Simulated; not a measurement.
The gradient vanishes at this geometry of [GeH5O4]+.

```xyz
10

O      0.3304    -0.2985     1.8284
Ge     0.3720    -0.0888     0.1280
O      0.4035    -1.4596    -0.9119
O      1.1349     1.3621    -0.3814
O     -1.4913     0.3099    -0.3072
H      0.1806    -1.1937     2.1561
H      1.1476    -1.5283    -1.5220
H      1.6572     1.8219     0.2879
H     -1.8704     1.1929    -0.1847
H     -1.8643    -0.1180    -1.0933
```
Charge +1, spin multiplicity 1.

Minimum or saddle, according to PBE0/def2-TZVP, restricted?

Minimum. Modes (cm⁻¹): 73, 135, 204, 215, 224, 240, 273, 304, 330, 389, 456, 735 (the lowest ones).
